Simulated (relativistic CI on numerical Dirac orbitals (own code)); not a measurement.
Md LX: computed level list

Calculated at this level of theory: Dirac-Coulomb-Breit CI, separate exchange-only KLI orbitals for each configuration, model QED, unscaled Slater integrals (own radial code, finite nucleus).

Configuration list (outside the closed core [Ar] 3d10): 4s2.4p6.4d6, 4s2.4p6.4d5.4f, 4s2.4p5.4d7, 4s2.4p4.4d8, 4s.4p6.4d7, 4s.4p6.4d6.4f, 4p6.4d8, 4s2.4p6.4d5.5s, 4s.4p5.4d8, 4s2.4p6.4d5.5d, 4s2.4p4.4d7.5s, 4s2.4p6.4d4.5s2, 4s2.4p6.4d5.6s, 4s.4p6.4d6.5s, 4p6.4d7.5s, 4s.4p6.4d5.5s2. Levels of other configurations are missing.

The lowest level is 4s2.4p6.4d6 3F_4, with 43 % of that term; Hund's rules for 4s2.4p6.4d6 give 5D with J = 4, of which the calculation keeps J, while another term leads.

| No. | Configuration | Term | J | E (eV) | % | Landé g |
| --- | --- | --- | --- | --- | --- | --- |
| 1 | 4s2.4p6.4d6 | 3F | 4 | 0.000 | 43 | 1.213 |
| 2 | 4s2.4p6.4d6 | 3P | 2 | 4.619 | 36 | 1.228 |
| 3 | 4s2.4p6.4d6 | 3P | 0 | 16.594 | 59 |  |
| 4 | 4s2.4p6.4d6 | 5D | 3 | 87.184 | 54 | 1.306 |
| 5 | 4s2.4p6.4d6 | 5D | 4 | 87.738 | 47 | 1.186 |
| 6 | 4s2.4p6.4d6 | 5D | 1 | 89.985 | 41 | 1.218 |
| 7 | 4s2.4p6.4d6 | 3G | 5 | 93.274 | 63 | 1.128 |
| 8 | 4s2.4p6.4d6 | 3H | 6 | 93.765 | 63 | 1.096 |
| 9 | 4s2.4p6.4d6 | 3F | 2 | 96.946 | 46 | 1.009 |
| 10 | 4s2.4p6.4d6 | 3D | 3 | 98.263 | 35 | 1.074 |
| 11 | 4s2.4p6.4d6 | 3P | 0 | 102.992 | 55 |  |
| 12 | 4s2.4p6.4d6 | 3P | 1 | 106.770 | 74 | 1.277 |
| 13 | 4s2.4p6.4d6 | 1G | 4 | 107.249 | 49 | 1.052 |
| 14 | 4s2.4p6.4d6 | 1D | 2 | 107.789 | 29 | 1.115 |
| 15 | 4s2.4p6.4d6 | 3F | 3 | 107.873 | 58 | 1.054 |
| 16 | 4s2.4p6.4d6 | 5D | 2 | 177.517 | 66 | 1.416 |
| 17 | 4s2.4p6.4d6 | 5D | 0 | 178.884 | 67 |  |
| 18 | 4s2.4p6.4d6 | 3H | 4 | 181.617 | 42 | 1.106 |
| 19 | 4s2.4p6.4d6 | 5D | 3 | 182.996 | 37 | 1.201 |
| 20 | 4s2.4p6.4d6 | 3H | 5 | 184.845 | 63 | 1.086 |
| 21 | 4s2.4p6.4d6 | 1I | 6 | 187.385 | 63 | 1.052 |
| 22 | 4s2.4p6.4d6 | 3F | 3 | 188.713 | 43 | 0.991 |
| 23 | 4s2.4p6.4d6 | 3D | 1 | 188.850 | 51 | 0.976 |
| 24 | 4s2.4p6.4d6 | 1G | 4 | 191.168 | 47 | 1.039 |
| 25 | 4s2.4p6.4d6 | 3F | 2 | 191.618 | 36 | 1.051 |
| 26 | 4s2.4p6.4d6 | 3F | 2 | 198.714 | 63 | 0.903 |
| 27 | 4s2.4p6.4d6 | 3F | 4 | 202.336 | 62 | 1.153 |
| 28 | 4s2.4p6.4d6 | 1D | 2 | 212.012 | 72 | 1.038 |
| 29 | 4s2.4p6.4d6 | 1S | 0 | 223.012 | 77 |  |
| 30 | 4s2.4p6.4d6 | 3P | 1 | 272.186 | 56 | 1.492 |
| 31 | 4s2.4p6.4d6 | 1G | 4 | 280.571 | 33 | 1.032 |
| 32 | 4s2.4p6.4d6 | 3P | 2 | 283.599 | 26 | 1.163 |
| 33 | 4s2.4p6.4d6 | 3F | 3 | 285.202 | 35 | 1.065 |
| 34 | 4d5(2F).4f | 3H° | 4 | 315.631 | 21 | 1.027 |
| 35 | 4d5(2F).4f | 3G° | 3 | 317.761 | 20 | 1.051 |
| 36 | 4d5(2F).4f | 3F° | 2 | 320.296 | 25 | 1.012 |
| 37 | 4d5(2D).4f | 3H° | 5 | 323.787 | 19 | 1.055 |
| 38 | 4d5(2D).4f | 3D° | 1 | 325.113 | 24 | 1.082 |
| 39 | 4d5(2D).4f | 3P° | 0 | 326.895 | 45 |  |
| 40 | 4d5(2D).4f | 3F° | 4 | 347.896 | 25 | 1.177 |
| 41 | 4d5(2D).4f | 3H° | 6 | 350.139 | 27 | 1.190 |
| 42 | 4d5(2F).4f | 3D° | 2 | 351.546 | 19 | 1.202 |
| 43 | 4p5.4d7(2G) | 3G° | 5 | 354.396 | 20 | 1.179 |
| 44 | 4p5.4d7(2P) | 3D° | 3 | 356.770 | 19 | 1.185 |
| 45 | 4p5.4d7(4F) | 5G° | 6 | 360.641 | 51 | 1.237 |

Energies count from the lowest computed level; ° marks odd parity. Percentages are summed over parent terms; the parents shown are those of the largest component, closed shells are left out there.

The mean weight of the leading LS term, summed over parents, in these 45 levels is 45 %, and that of the leading jj configuration (from the same eigenvectors) 96 %, so jj coupling describes them better and the LS labels are nominal.

At this charge energies of transitions that change n are usually good to better than 1 %, and those within a shell (Δn = 0) to a few per cent.

LS names give the leading component of a level, which can be under half, so a name can repeat, a term be missing and a line seem to break the LS rules.

Time and hardware: the run behind this needed 1.8 s of wall time on one thread (processor not recorded).
